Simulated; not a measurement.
C$_{3}$H$_{4}$IIn, SMILES `C#[C][In]([CH3])[I]`, relaxed with RKS PBE0-D4/def2-TZVP from a GFN2-xTB geometry. The force threshold is 0.005 eV/Å; the program also tests the step.

Total charge 0; spin multiplicity 1. In, I: def2 effective core potential.

Start:

```xyz
9

C     0.062    3.159   -0.017
C     0.135    1.961    0.086
In    0.401   -0.152    0.386
C    -0.612   -1.906   -0.532
I     2.328   -0.694    2.206
H    -0.018    4.207   -0.126
H    -0.013   -2.778   -0.270
H    -1.615   -2.004   -0.120
H    -0.669   -1.793   -1.613
```

**Question.** How much energy does the relaxation release, and in how many steps? (An estimate is asked.)

**Answer.** Computed: 2.35 kcal/mol, in 22 steps, 2 of them rejected.

**Question.** Which bonds change most? (An estimate is asked.)

**Answer.** The calculation gave: In3–C4 from 2.224 to 2.130 Å; C2–In3 from 2.150 to 2.082 Å; In3–I5 from 2.706 to 2.669 Å; C1–H6 from 1.056 to 1.067 Å.

**Question.** Give the relaxed structure. (An estimate is asked.)

**Answer.** The program gave:
```xyz
9

C     0.043    3.043   -0.083
C     0.192    1.859    0.113
In    0.432   -0.184    0.434
C    -0.574   -1.804   -0.514
I     2.249   -0.758    2.303
H    -0.084    4.089   -0.251
H     0.049   -2.696   -0.467
H    -1.509   -1.995    0.015
H    -0.797   -1.554   -1.550
```

Wall times of runs on this molecule (9 atoms): PBE0-D4/def2-TZVP relaxation, 1.7 min; PBE0-D4/def2-TZVP vibrational analysis, 2.9 min. They ran on 4 threads of Arm Neoverse V2. The hosts were shared, so the times are rough. The program was a development build.
